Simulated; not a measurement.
Program: an electronic-structure code.

Input:

```yaml
crystal:
  lattice:
    - [6.42, 0.0, 0.0]
    - [-4.815, 8.339825, 0.0]
    - [0.0, 0.0, 5.21304]
  atoms:
    - { symbol: Mg, position: [0.0, 0.0, 0.0] }
    - { symbol: Mg, position: [0.1666667, 0.2222222, 0.5] }
    - { symbol: Mg, position: [0.0, 0.3333333, 0.0] }
    - { symbol: Mg, position: [0.1666667, 0.5555556, 0.5] }
    - { symbol: Mg, position: [0.0, 0.6666667, 0.0] }
    - { symbol: Mg, position: [0.1666667, 0.8888889, 0.5] }
    - { symbol: Mg, position: [0.5, 0.0, 0.0] }
    - { symbol: Mg, position: [0.6666667, 0.2222222, 0.5] }
    - { symbol: Mg, position: [0.5, 0.3333333, 0.0] }
    - { symbol: Mg, position: [0.6666667, 0.5555556, 0.5] }
    - { symbol: Mg, position: [0.5, 0.6666667, 0.0] }
    - { symbol: Mg, position: [0.6666667, 0.8888889, 0.5] }
    - { symbol: O, position: [0.3342202, 0.1128058, 0.7664748] }
basis:
  ecutwfc: 420.0
kpoints:
  mp_grid: { grid: [3, 2, 3] }
hamiltonian:
  xc: lda
scf:
  occupations: { method: gaussian, width: 0.05 }
  lower_state_search: "off"
  max_iter: 82
neb:
  images: 3
  f_tol: 0.05
  max_iterations: 8
  order_check: false
  final_atoms:
    - { symbol: Mg, position: [0.0, 0.0, 0.0] }
    - { symbol: Mg, position: [0.1666666594, 0.2222222126, 0.5] }
    - { symbol: Mg, position: [-1.08e-08, 0.3333333189, 0.0] }
    - { symbol: Mg, position: [0.1666666486, 0.5555555315, 0.5] }
    - { symbol: Mg, position: [-2.17e-08, 0.6666666378, 0.0] }
    - { symbol: Mg, position: [0.1666666378, 0.8888888504, 0.5] }
    - { symbol: Mg, position: [0.5, 0.0, 0.0] }
    - { symbol: Mg, position: [0.6666666594, 0.2222222126, 0.5] }
    - { symbol: Mg, position: [0.4999999892, 0.3333333189, 0.0] }
    - { symbol: Mg, position: [0.6666666486, 0.5555555315, 0.5] }
    - { symbol: Mg, position: [0.4999999783, 0.6666666378, 0.0] }
    - { symbol: Mg, position: [0.6666666378, 0.8888888504, 0.5] }
    - { symbol: O, position: [0.3449903194, 0.1218833417, 0.2640090093] }
  spring: -5.0
```

Command:

```bash
$ dft run input.yaml --threads 2 --pin off --max-ram 5120MiB --backend cpu --events-out ev --progress --plain --runs-dir out
```

Task: Does this input run?

Result: The program refused the input.

```
Error: invalid value for `neb.spring`: must be finite and > 0; got -5 eV/Å²
```

The LDA path search behind this (13 atoms in its input) lasted 0.02 s of wall time on 2 threads of Intel Xeon 6975P-C (Granite Rapids). The host was shared, so the time is rough. The program was a development build.
